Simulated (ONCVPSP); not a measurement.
## antimony: ONCV pseudisation with PBEsol, fully relativistic reference atom.

| Property | Result |
| --- | --- |
| Element | Sb (Z = 51) |
| Generator | ONCVPSP 4.0.1 |
| Type | optimised norm-conserving Vanderbilt (ONCV) |
| Functional | PBEsol |
| Relativity | fully relativistic |
| Frozen core | [Kr] 4d10 |
| Valence charge | 5 |
| Reference configuration | 5s2 5p1.5 (charge +1.5) |
| Partial waves | 5s: rc 1.50 bohr, ncon 4, nbas 7, qcut 3.5 1/bohr, 1 projector; 5p: rc 1.95 bohr, ncon 5, nbas 10, qcut 5 1/bohr, 2 projectors, debl 3.4 Ha |
| Local potential | polynomial inside 1.20 bohr (lpopt 5, dvloc0 -1 Ha) |
| Core correction | none |

Open shells are filled in proportion to 2j + 1.

All-electron outer shells of the reference configuration (PBEsol, scalar-relativistic, ld1.x):

| shell | level (eV) | outermost node (bohr) | outermost maximum (bohr) |
| --- | --- | --- | --- |
| 4p | -114.99 | 0.39 | 0.76 |
| 4d | -46.75 | 0.38 | 0.84 |
| 5s | -25.01 | 0.95 | 1.86 |
| 5p | -15.98 | 1.04 | 2.21 |

Question: Is a potential produced?

Answer: No. ONCVPSP 4.0.1 stopped with "optimize: ERROR ps0norm > uunorm, code will stop": the continuity conditions at rc already need more norm inside rc than the all-electron wave has, so norm conservation cannot be met. It happened in the s channel.

Timing: the ONCVPSP run behind this lasted 0.21 s of wall time on one thread (processor not recorded).
